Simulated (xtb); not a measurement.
CCl2F, doublet, geometry from GFN2-xTB; GFN2-xTB with ALPB(water) (xtb).

Starting point, a job that works:

Input for xtb:
```
$ xtb mol.xyz --gfn 2 --chrg 0 --uhf 1 --alpb water --json

# file mol.xyz
4

F     -0.04318586     1.60871049    -0.07231913
C     -0.01635213     0.31964443     0.30494405
Cl     1.47801092    -0.44134869     0.00095220
Cl    -1.44937648    -0.52313725    -0.07029291
```

It converges to -15.89340 Eh.

Edit:
```diff
-$ xtb mol.xyz --gfn 2 --chrg 0 --uhf 1 --alpb water --json
+$ xtb mol.xyz --gfn 2 --chrg 1 --uhf 1 --alpb water --json
```

Q: Predict the outcome of the edited job.

A: The charge was typed as 1, so the cation is computed, as a closed shell despite `--uhf 1`. The run ends without an error, but with the wrong result: -15.47842 Eh against -15.89340 Eh for the correct input (260.4 kcal/mol). Signs: gap 2.10 eV in place of 4.56 eV; gradient norm 0.102 Eh/bohr in place of 0.007 Eh/bohr.

Edit:
```diff
 # file mol.xyz
-4
+5
```

Q: What happens when this is run?

A: The first line of the XYZ file counts one atom too many. The program stops before any SCF cycle: `-1- Error: Atom number missmatch in xyz file`.

Edit:
```diff
 4
-
```

Q: What happens when this is run?

A: The XYZ file lacks its comment line. The program stops before any SCF cycle: `-1- Error: Atom number missmatch in xyz file`.

Edit:
```diff
-$ xtb mol.xyz --gfn 2 --chrg 0 --uhf 1 --alpb water --json
+$ xtb mol.xyz --gfn 2 --chrg 0 --uhf 1 --json
 # file mol.xyz
-4
+3
```

Q: What happens when this is run?

A: The first line of the XYZ file counts one atom too few, so the last Cl is not read and closed-shell CClF is computed, despite `--uhf 1`. The command also lacks `--alpb water`, so this is a gas-phase run. The run ends without an error, but with the wrong result: -11.30684 Eh against -15.89340 Eh for the correct input (4.59 Eh). Signs: gap 1.99 eV in place of 4.56 eV; gradient norm 0.038 Eh/bohr in place of 0.007 Eh/bohr.
